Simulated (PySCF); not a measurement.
Electron correlation in At (astatine, neutral)

[Xe] 4f14 5d10 6s2 6p4 6d1, one real determinant (an excited configuration). All numbers are calculated (PySCF 2.14, scalar relativity by spin-free X2C-1e, in aug-cc-pVTZ-DK3 (9s8p6d3f, 84 functions)). Frozen: [Xe] 4f14 5d10; 7 electrons correlated.

```tsv
level	correlation energy (mhartree)
CCSD	-100.68
(T)	-3.57
CCSD(T)	-104.25
```

Diagnostics: T1 = 0.0077, D1 = 0.0178, largest double amplitude 0.092.

The real determinant used has ⟨L²⟩ near 8 against 12 for a pure F term, so it mixes terms. Spin-orbit coupling is strong in this species (close to jj coupling), so the high-spin LS determinant is a model state, not a physical level. The outer electron is Rydberg-like, and this basis confines it to a smaller radius and binds it less than a complete one would.

Cost of the coupled-cluster step: of the order of 3 core-seconds, for 7 correlated electrons.

The reference is one real determinant that mixes LS terms of this configuration.

Spin-orbit coupling is strong in this species, so the high-spin LS determinant is a model state.
